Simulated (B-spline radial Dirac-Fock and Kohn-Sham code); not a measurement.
Z = 98 (californium), transition energy 61.5 keV. Model: a Dirac-Hartree-Slater potential of the neutral atom with a Latter tail (no hole, which puts coefficients of high multipoles low close above an edge), finite nucleus with surface currents. Program: a radial B-spline solver. The K shell is not open to conversion at this energy. Subshells that would emit electrons below 1 keV are left out.

Problem. A pure transition shows α(L) = 797, L1/L2 = 12.4 and L1/L3 = 2.59. What is its multipolarity?
A. E1
B. M3
C. E3
D. M4
E. E2
F. M2
G. M1
H. E4

Solution. F. For comparison, α(L), L1/L2, L1/L3 are E1 0.393, 0.924, 0.973; E2 163, 0.0439, 0.0602; E3 5680, 0.0314, 0.0483; E4 93500, 0.0244, 0.0368; M1 26.9, 7.48, 218; M3 28500, 12.1, 0.267; M4 685000, 10.7, 0.0810.

Values without a named source are computed, but for edge energies of neutral atoms, which are taken from tables.
